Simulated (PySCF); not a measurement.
Gas-phase reaction: 2 WF5OH + HO2 ⇌ 2 WOF4 + 2 FO + 3 H

Energies from PySCF, thermal terms from the rigid-rotor harmonic-oscillator model, ideal gas at 1 bar. † marks an energy on the PBE0/def2-TZVP geometry and frequencies. MP2 freezes the core. Open shells (unrestricted): HO2 (multiplicity 2), FO (multiplicity 2), H (multiplicity 2); the rest are closed-shell singlets. Spin-orbit splitting is ignored; it lowers the true energy and changes the entropy of FO. B3LYP is the form with VWN-RPA correlation. W: scalar-relativistic def2 core potential, no spin-orbit coupling. WF5OH: computed as isolated molecules; such fragments, hydroxides, amides, oligomers or adducts are transient or little studied in the gas. MP2 isn't extrapolated to the basis-set limit.

| level | ΔH°(298 K), kJ |
|---|---|
| B3LYP/def2-TZVP† | 1432 |
| M06-2X/def2-TZVP† | 1458 |
| MP2/def2-SVP† | ___ |
| LDA/def2-TZVP† | 1632 |
| ωB97X-V/def2-TZVP† | ___ |

**Question.** Fill in the missing entries.

**Answer.** 
- MP2/def2-SVP†, ΔH°(298 K), kJ: 1334
- ωB97X-V/def2-TZVP†, ΔH°(298 K), kJ: 1445
